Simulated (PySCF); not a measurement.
Po⁺: excitation energy

Po⁺ [Xe] 4f14 5d10 6s2 6p3 (4S) → Po⁺ [Xe] 4f14 5d10 6s1 6p3 7s1 (6S), as a difference of total energies. Calculation: PySCF 2.14, in aug-cc-pVQZ-PP with ECP60MDF; scalar relativity through the core potential. Correlated levels: valence: 5s2 5p6 5d10 frozen. The calculations carry no spin-orbit coupling.

```json
{"method": "UHF", "excitation energy (cm⁻¹)": "136210"}
{"method": "PBE", "excitation energy (cm⁻¹)": "154900"}
{"method": "PBE0", "excitation energy (cm⁻¹)": "152720"}
{"method": "BLYP", "excitation energy (cm⁻¹)": "157630"}
{"method": "TPSS", "excitation energy (cm⁻¹)": "155020"}
{"method": "PW91", "excitation energy (cm⁻¹)": "155260"}
{"method": "B2PLYP", "excitation energy (cm⁻¹)": "151980"}
{"method": "MP2 (valence)", "excitation energy (cm⁻¹)": "143340"}
{"method": "SCS-MP2 (valence)", "excitation energy (cm⁻¹)": "146580"}
```

Estimate what r2SCAN gives.

153590 cm⁻¹, closest to PBE0 among the rows shown.

Estimate what LDA gives.

158010 cm⁻¹, closest to BLYP among the rows shown.

Spin-orbit coupling is strong in these open shells (close to jj coupling). The scalar numbers leave it out and a first-order estimate fails, so it can dominate the gap to the real levels.

The promoted electron is Rydberg-like, and one or two diffuse shells describe it only roughly, which tends to raise the upper state.
